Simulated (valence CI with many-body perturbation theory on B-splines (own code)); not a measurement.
# Fr74+: electric-dipole lines

Method: configuration interaction combined with many-body perturbation theory (CI+MBPT): three valence electrons over a frozen Dirac-Fock core [Ne], radial functions for each j: 11 s, 11 p, 10 d, 8 f, 5 g, 2 h, with the one-electron correlation potential Σ1, the two-electron term Σ2, the three-electron term Σ3, Breit, model QED; selected CI, second order for the rest, scaled by the run's own slope (own B-spline code, finite nucleus).

No measured spectrum was set against this ion. As an estimate, large intervals hold to a few tenths of a per cent, small ones and those within an open d or f shell to about a per cent.

Lines 51 to 100 of 579 in falling wavelength, among levels below 361.49 Ry, chosen from the strongest by gf and those to the six lowest levels. Wavelengths and rates use the calculated energies. Electric multipoles are in the length gauge with retardation, E1 and E2 with the static RPA response of the core. Weak lines are less certain than strong ones. Lines between different terms over intervals too small for the method are left out, as are lines whose strength nearly cancels. The highest levels of a list are the least certain.

Levels are named by their leading jj configuration (3d3/2^4 stands for four electrons in 3d with j = 3/2), which in mixed levels can hold well under half, so a name can repeat and another be missing. Letters in brackets count levels of one name in rising energy.

| λ vac (Å) | Upper | Lower | A (s⁻¹) | log gf | Branch % |
| --- | --- | --- | --- | --- | --- |
| 39.33 | (3s 3p1/2 3d3/2) J=1/2 | (3s 3p1/2 3p3/2) J=3/2 [a] | 8.23e+09 | -2.42 | 0.1 |
| 37.84 | (3s 3p1/2 3d3/2) J=3/2 [b] | (3s 3p1/2 3p3/2) J=3/2 [a] | 1.47e+09 | -2.90 | 0.0 |
| 32.03 | (3p3/2 3d5/2^2) J=5/2 [a] | (3p3/2^2 3d5/2) J=3/2 | 1.43e+11 | -0.88 | 1.6 |
| 30.79 | (3s 3p3/2 3d5/2) J=3/2 [a] | (3s 3p3/2^2) J=3/2 | 1.87e+11 | -0.97 | 9.0 |
| 30.72 | (3p1/2 3d5/2^2) J=9/2 | (3s 3d3/2 3d5/2) J=7/2 [a] | 9.76e+10 | -0.86 | 10.2 |
| 30.58 | (3d5/2^3) J=3/2 | (3p3/2 3d5/2^2) J=3/2 [b] | 3.61e+11 | -0.69 | 18.2 |
| 30.52 | (3d5/2^3) J=9/2 | (3p3/2 3d5/2^2) J=7/2 [b] | 7.71e+11 | 0.03 | 46.1 |
| 30.48 | (3s 3d5/2^2) J=5/2 | (3s 3p3/2 3d5/2) J=3/2 [b] | 1.51e+11 | -0.90 | 9.5 |
| 30.32 | (3s 3p1/2 3d5/2) J=5/2 [a] | (3s 3p1/2 3p3/2) J=3/2 [b] | 2.36e+09 | -2.71 | 0.4 |
| 30.21 | (3d3/2 3d5/2^2) J=7/2 [a] | (3p3/2 3d3/2 3d5/2) J=5/2 [c] | 2.91e+11 | -0.50 | 3.7 |
| 30.10 | (3s 3d5/2^2) J=9/2 | (3s 3p3/2 3d5/2) J=7/2 [b] | 1.75e+11 | -0.62 | 12.8 |
| 29.98 | (3d3/2 3d5/2^2) J=5/2 [a] | (3p3/2 3d3/2 3d5/2) J=3/2 [c] | 1.23e+11 | -1.00 | 1.4 |
| 29.90 | (3s 3d5/2^2) J=7/2 | (3s 3p3/2 3d5/2) J=5/2 [b] | 7.49e+11 | -0.09 | 42.8 |
| 29.67 | (3d3/2 3d5/2^2) J=9/2 | (3p3/2 3d3/2 3d5/2) J=7/2 [c] | 6.25e+11 | -0.08 | 8.5 |
| 29.61 | (3d3/2 3d5/2^2) J=7/2 [b] | (3p3/2 3d3/2 3d5/2) J=5/2 [d] | 3.35e+11 | -0.45 | 4.5 |
| 29.58 | (3d5/2^3) J=5/2 | (3p3/2 3d5/2^2) J=3/2 [b] | 6.05e+11 | -0.32 | 29.1 |
| 29.41 | (3d3/2 3d5/2^2) J=11/2 | (3p3/2 3d3/2 3d5/2) J=9/2 [b] | 8.06e+11 | 0.10 | 12.2 |
| 29.39 | (3s 3d5/2^2) J=3/2 | (3s 3p3/2 3d5/2) J=5/2 [b] | 1.80e+11 | -1.03 | 9.0 |
| 29.38 | (3s 3d3/2 3d5/2) J=3/2 [b] | (3s 3p3/2 3d3/2) J=1/2 [b] | 1.88e+11 | -1.01 | 1.4 |
| 29.37 | (3p3/2 3d5/2^2) J=11/2 | (3p3/2^2 3d5/2) J=9/2 | 3.41e+11 | -0.28 | 4.4 |
| 29.34 | (3s 3d3/2 3d5/2) J=7/2 [b] | (3s 3p3/2 3d3/2) J=5/2 [b] | 4.77e+11 | -0.31 | 4.9 |
| 29.34 | (3s 3d3/2 3d5/2) J=5/2 [b] | (3s 3p3/2 3d3/2) J=5/2 [b] | 1.60e+11 | -0.91 | 1.2 |
| 29.31 | (3d5/2^3) J=3/2 | (3p3/2 3d5/2^2) J=3/2 [a] | 2.78e+11 | -0.84 | 14.0 |
| 29.31 | (3d5/2^3) J=3/2 | (3p3/2 3d5/2^2) J=5/2 [b] | 1.93e+11 | -1.00 | 9.8 |
| 29.24 | (3p1/2 3d5/2^2) J=7/2 | (3p1/2 3p3/2 3d5/2) J=5/2 [b] | 7.10e+11 | -0.14 | 58.8 |
| 29.24 | (3s 3d5/2^2) J=3/2 | (3s 3p3/2 3d5/2) J=3/2 [b] | 3.01e+11 | -0.81 | 15.1 |
| 29.22 | (3p1/2 3d3/2 3d5/2) J=7/2 [a] | (3p1/2 3p3/2 3d3/2) J=7/2 | 9.48e+10 | -1.01 | 15.2 |
| 29.22 | (3p1/2 3d5/2^2) J=5/2 | (3p1/2 3p3/2 3d5/2) J=3/2 [b] | 2.02e+11 | -0.81 | 17.1 |
| 29.16 | (3d3/2 3d5/2^2) J=5/2 [a] | (3p3/2 3d3/2 3d5/2) J=3/2 [b] | 5.56e+11 | -0.37 | 6.5 |
| 29.10 | (3p3/2 3d5/2^2) J=7/2 [b] | (3p3/2^2 3d5/2) J=5/2 [b] | 1.21e+12 | 0.09 | 12.3 |
| 29.09 | (3p1/2 3d5/2^2) J=3/2 | (3p1/2 3p3/2 3d5/2) J=1/2 | 2.11e+11 | -0.97 | 15.8 |
| 29.03 | (3d3/2 3d5/2^2) J=5/2 [b] | (3p3/2 3d3/2 3d5/2) J=3/2 [c] | 3.16e+11 | -0.62 | 4.1 |
| 29.03 | (3p3/2 3d3/2 3d5/2) J=7/2 [b] | (3p3/2^2 3d3/2) J=7/2 | 2.90e+11 | -0.53 | 2.0 |
| 28.87 | (3d3/2^2 3d5/2) J=5/2 [a] | (3p3/2 3d3/2^2) J=5/2 | 1.86e+11 | -0.86 | 1.3 |
| 28.85 | (3d3/2 3d5/2^2) J=5/2 [a] | (3p3/2 3d3/2 3d5/2) J=5/2 [c] | 1.63e+11 | -0.91 | 1.9 |
| 28.85 | (3s 3p1/2 3d5/2) J=3/2 | (3s 3p1/2 3p3/2) J=1/2 | 4.49e+11 | -0.65 | 33.9 |
| 28.84 | (3p1/2 3p3/2 3d5/2) J=3/2 [a] | (3p1/2 3p3/2^2) J=3/2 | 2.80e+11 | -0.86 | 4.5 |
| 28.73 | (3s 3p1/2 3d5/2) J=5/2 [a] | (3s 3p1/2 3p3/2) J=5/2 | 1.85e+10 | -1.86 | 3.0 |
| 28.69 | (3p3/2 3d3/2 3d5/2) J=3/2 [a] | (3p3/2^2 3d3/2) J=3/2 [a] | 2.11e+11 | -0.98 | 1.3 |
| 28.67 | (3d3/2 3d5/2^2) J=9/2 | (3p3/2 3d3/2 3d5/2) J=7/2 [b] | 7.49e+10 | -1.04 | 1.0 |
| 28.66 | (3p3/2 3d3/2 3d5/2) J=5/2 [b] | (3p3/2^2 3d3/2) J=3/2 [a] | 3.63e+11 | -0.57 | 2.4 |
| 28.63 | (3s 3d3/2 3d5/2) J=1/2 | (3s 3p3/2 3d3/2) J=1/2 [b] | 5.14e+11 | -0.90 | 3.4 |
| 28.60 | (3d3/2 3d5/2^2) J=7/2 [a] | (3p3/2 3d3/2 3d5/2) J=5/2 [b] | 2.38e+11 | -0.63 | 3.1 |
| 28.53 | (3p3/2 3d5/2^2) J=5/2 [b] | (3p3/2^2 3d5/2) J=3/2 | 3.93e+11 | -0.54 | 3.9 |
| 28.52 | (3p1/2 3d5/2^2) J=9/2 | (3p1/2 3p3/2 3d5/2) J=7/2 [b] | 4.86e+11 | -0.23 | 50.6 |
| 28.51 | (3p3/2 3d3/2 3d5/2) J=3/2 [c] | (3p3/2^2 3d3/2) J=3/2 [b] | 3.99e+11 | -0.71 | 2.5 |
| 28.44 | (3s 3d3/2 3d5/2) J=5/2 [b] | (3s 3p3/2 3d3/2) J=3/2 [b] | 3.21e+11 | -0.63 | 2.4 |
| 28.40 | (3d3/2 3d5/2^2) J=7/2 [b] | (3p3/2 3d3/2 3d5/2) J=9/2 [b] | 1.56e+11 | -0.82 | 2.1 |
| 28.39 | (3d5/2^3) J=5/2 | (3p3/2 3d5/2^2) J=5/2 [b] | 7.30e+11 | -0.28 | 35.1 |
| 28.39 | (3d3/2^2 3d5/2) J=3/2 | (3p3/2 3d3/2^2) J=1/2 | 1.94e+11 | -1.03 | 1.4 |

The calculation behind this needed 30 s (wall time) on one thread of AMD EPYC 9R45 (Zen 5). The host was shared with other jobs.
